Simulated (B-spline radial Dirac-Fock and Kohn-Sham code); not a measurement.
## Scattering functions of Rn⁶⁵⁺

System: Rn⁶⁵⁺, [Ar] 3d3.

Input of the calculation (task.json; shells as n, l, electrons):

```json
{"items": [{
  "Z": 86,
  "q": 65,
  "cfg": [[1, 0, 2], [2, 0, 2], [2, 1, 6], [3, 0, 2], [3, 1, 6], [3, 2, 3]],
  "A": 222,
  "rrms": 5.6915,
  "do": ["scatter"],
  "s": [0.0, 0.08, 0.1, 0.12, 0.14, 0.17, 0.21, 0.25, 0.3, 0.36, 0.44, 0.52, 0.63, 0.76, 0.91, 1.1, 1.32, 1.59, 1.91, 2.3, 2.77, 3.33, 4.01],
  "pz": [0, 0.1, 0.15, 0.21, 0.31, 0.46, 0.67, 0.97, 1.4, 2.1, 3.0, 4.4, 6.5, 9.5, 14.0, 20.0, 29.0, 43.0, 63.0, 92.0, 130.0],
  "hv_scatter": [1000, 2000, 5000, 8047.8, 17479.3, 50000, 200000, 500000]
}]}
```

Command: `python xray_run.py task.json out`

Level of theory: relativistic Hartree-Fock (Dirac-Fock) wave functions, averaged over the configuration; a radial finite-basis atomic code. f₀ is the Fourier transform of the spherical electron density, S the Waller-Hartree incoherent function, and s = sin θ/λ. The electron scattering factor follows from the Mott-Bethe formula f_e = 0.023934 Å⁻¹·(Z − f₀)/s².

| s (Å⁻¹) | f₀ | S | f_e (Å) |
| --- | --- | --- | --- |
| 0 | 21.000 | 0.000 | – |
| 0.08 | 20.985 | 0.015 | 243.137 |
| 0.1 | 20.976 | 0.024 | 155.628 |
| 0.12 | 20.966 | 0.034 | 108.092 |
| 0.14 | 20.953 | 0.046 | 79.430 |
| 0.17 | 20.931 | 0.068 | 53.888 |
| 0.21 | 20.895 | 0.104 | 35.334 |
| 0.25 | 20.852 | 0.146 | 24.948 |
| 0.3 | 20.787 | 0.210 | 17.342 |
| 0.36 | 20.695 | 0.301 | 12.060 |
| 0.44 | 20.547 | 0.447 | 8.092 |
| 0.52 | 20.371 | 0.618 | 5.809 |
| 0.63 | 20.086 | 0.894 | 3.975 |
| 0.76 | 19.690 | 1.274 | 2.748 |
| 0.91 | 19.159 | 1.775 | 1.932 |
| 1.1 | 18.392 | 2.486 | 1.337 |
| 1.32 | 17.399 | 3.383 | 0.942 |
| 1.59 | 16.082 | 4.535 | 0.662 |
| 1.91 | 14.472 | 5.900 | 0.469 |
| 2.3 | 12.573 | 7.466 | 0.332 |
| 2.77 | 10.549 | 9.134 | 0.235 |
| 3.33 | 8.654 | 10.781 | 0.167 |
| 4.01 | 7.086 | 12.350 | 0.117 |

f₀ starts at the number of electrons, 21, and has fallen to half at s ≈ 2.78 Å⁻¹. The sum of ⟨r²⟩ over the electrons is 0.3229 bohr². For an ion f_e diverges as s goes to zero, because of the net charge.
